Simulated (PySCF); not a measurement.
## CH7FGeO2Si

The system: CH7FGeO2Si, a small molecule; neutral, singlet. The structure, one conformer, was relaxed in the gas phase by PBE0-D3(BJ)/def2-SVP. No frequency run checks that it is a minimum.

SMILES: CO[Si](O)(F)[GeH3]

Coordinates in Å:
```
Si1    -0.674    0.574    0.072
Ge2     0.589    0.939   -1.889
O3     -1.181    2.014    0.677
O4      0.132   -0.217    1.273
C5      0.558   -1.555    1.240
F6     -1.950   -0.354   -0.327
H7      1.776    1.870   -1.592
H8      1.142   -0.405   -2.400
H9     -0.280    1.560   -2.994
H10    -1.453    2.022    1.602
H11    -0.267   -2.242    0.983
H12     0.937   -1.828    2.236
H13     1.374   -1.707    0.512
```

Shieldings: GIAO PBE0/pcSseg-1. Shifts are against computed references at the same level: C TMS (σ 184.4 ppm), H TMS (σ 31.27 ppm), Si TMS (σ 352.0 ppm). Core levels by delta-SCF with SCAN, pcX-2 on the ionised atom and pcseg-1 elsewhere, spin-free X2C (2p3/2 is the spin-free 2p value less a third of a first-order spin-orbit splitting); from the vacuum level, for chosen atoms.

Problem. Give the shieldings and core levels atom by atom.

Solution. 
```
      atoms         bonded to  σ (ppm)  δ (ppm)  core level (eV)
        Si1  1 F + 1 Ge + 2 O    379.1    -27.1     2p3/2 108.35
        Ge2        1 Si + 3 H   1712.6        -                -
         O3        1 Si + 1 H    265.9        -        1s 538.93
         O4        1 C + 1 Si    280.2        -        1s 538.41
         C5         1 O + 3 H    133.1     51.3        1s 292.70
         F6              1 Si    291.2        -        1s 692.10
   H7 H8 H9              1 Ge    27.90     3.37                -
        H10               1 O    28.85     2.42                -
H11 H12 H13               1 C    27.60     3.67                -
```

Values are those of this one static structure, with the three H of a rotating XH3 group averaged; atoms that internal rotation interchanges would show their mean in an NMR spectrum.

Problem. Which of O3, O4 holds its core electrons tightest, and by how much against the loosest?

Solution. O3 (bonded to 1 Si + 1 H), by 0.53 eV over O4 (bonded to 1 C + 1 Si).

Problem. By CAM-B3LYP/def2-SVPD (TDDFT singlets, Tamm-Dancoff triplets, ionisation by delta-SCF), where does absorption start, and what does vertical ionisation take?

Solution. The lowest singlet lies at 7.44 eV (f 0.125), the lowest triplet at 6.72 eV; vertical ionisation takes 10.39 eV.

Shieldings and excitations lack spin-orbit coupling, which matters at and next to atoms heavier than Zn.

The 3 runs behind this took 5.2 min in all, one thread each of Arm Neoverse V1 on a shared host, launched as `OMP_NUM_THREADS=1 python cluster_run.py task.json out`.
